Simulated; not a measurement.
Reactions of C$_{5}$H$_{12}$O, SMILES `CCC(O)CC`.

Computed with an electronic-structure code on PBE0-D4/def2-TZVP structures; ΔE is electronic, products minus reactants. CBS: MP2 limit from def2 TZ/QZ plus the TZ coupled-cluster correction, frozen cores. This one scheme is used for every species, atoms too. DFT in def2-TZVPP. No spin–orbit coupling; open shells (•) take unrestricted orbitals. Spin–orbit coupling would lower the free atoms: a little for C, O. def2 core potentials past Kr. Bonds to Sn are less sure, by a few kJ/mol each and by 10 to 20 or more in all where they break to atoms, as the def2 sets lack core-valence functions. One conformer a species, not always the lowest.

```json
{"reaction": "`CCC(O)CC` → 5 C• + 12 H• + O•", "PBE-D4 (kcal/mol)": "1727.0", "CCSD(T)/CBS(def2) (kcal/mol)": "1697.5"}
{"reaction": "`CCC(O)CC` → `CCCCOC`", "PBE-D4 (kcal/mol)": "12.0", "CCSD(T)/CBS(def2) (kcal/mol)": "13.1"}
{"reaction": "`CCC(O)CC` + H₂ → `CCC(C)O` + CH₄", "PBE-D4 (kcal/mol)": "-16.2", "CCSD(T)/CBS(def2) (kcal/mol)": "-16.4"}
{"reaction": "`CCC(O)CC` + propane → `CCCC(CC)CC` + H₂O", "PBE-D4 (kcal/mol)": "-4.9", "CCSD(T)/CBS(def2) (kcal/mol)": "-8.0"}
{"reaction": "`CCC(O)CC` → `CCCCCO`", "PBE-D4 (kcal/mol)": "3.9", "CCSD(T)/CBS(def2) (kcal/mol)": "4.1"}
{"reaction": "`CCC(O)CC` + `CCC(C)CC` → `CCC(C)(CC)CC` + `CCCO`", "PBE-D4 (kcal/mol)": "3.4", "CCSD(T)/CBS(def2) (kcal/mol)": "2.3"}
{"reaction": "`CCC(O)CC` → `COC(C)(C)C`", "PBE-D4 (kcal/mol)": "8.2", "CCSD(T)/CBS(def2) (kcal/mol)": "8.1"}
{"reaction": "`CCC(O)CC` → `[CH2]` (triplet) + `CCC(C)O`", "PBE-D4 (kcal/mol)": "105.1", "CCSD(T)/CBS(def2) (kcal/mol)": "103.8"}
{"reaction": "`CCC(O)CC` + `[OH][SnH2][SH]` → `C[O][SnH2][SH]` + `CCC(C)O`", "PBE-D4 (kcal/mol)": "14.5", "CCSD(T)/CBS(def2) (kcal/mol)": "15.0"}
{"reaction": "`CCC(O)CC` → `CCCC(C)O`", "PBE-D4 (kcal/mol)": "0.4", "CCSD(T)/CBS(def2) (kcal/mol)": "0.0"}
```

Largest T1 diagnostic: 0.013, for `[OH][SnH2][SH]`.

Wall times of runs on species here (2 to 26 atoms): PBE-D4/def2-TZVPP single point (17 runs), 0.1 to 6 s each on 2 to 6 threads, plus one NVIDIA H100 GPU for 8 of the runs; PBE0-D4/def2-TZVP vibrational analysis (8 runs), 0.15 s to 2.4 min each on 2 to 4 threads. They ran on various AMD EPYC and Intel Xeon processors (where recorded). Some hosts and some GPUs were shared, and the program was a development build.
